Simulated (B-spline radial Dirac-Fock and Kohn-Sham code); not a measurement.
**What relativity does to the binding energies of Rn⁷⁹⁺**

System: radon as Rn⁷⁹⁺ in the configuration [He] 2s2 2p3.

Both columns are ΔSCF binding energies of the configuration average from an atomic code on a B-spline grid: non-relativistic Hartree-Fock with a point nucleus, and Dirac-Fock with a finite nucleus and the Coulomb interaction alone, averaged over the two j levels with weights 2j+1.

```tsv
shell	Hartree-Fock (eV)	Dirac-Fock (eV)	shift (eV)	shift (%)
1s	96658.0	108379.1	+11721.09	+12.13
2s	22882.2	26400.3	+3518.10	+15.37
2p	22606.9	24031.6	+1424.73	+6.30
```

Relativity binds 1s, 2s, 2p more strongly, among those listed most of all 2s in relative terms.

Values without a named source are computed, but for edge energies of neutral atoms, which are taken from tables.
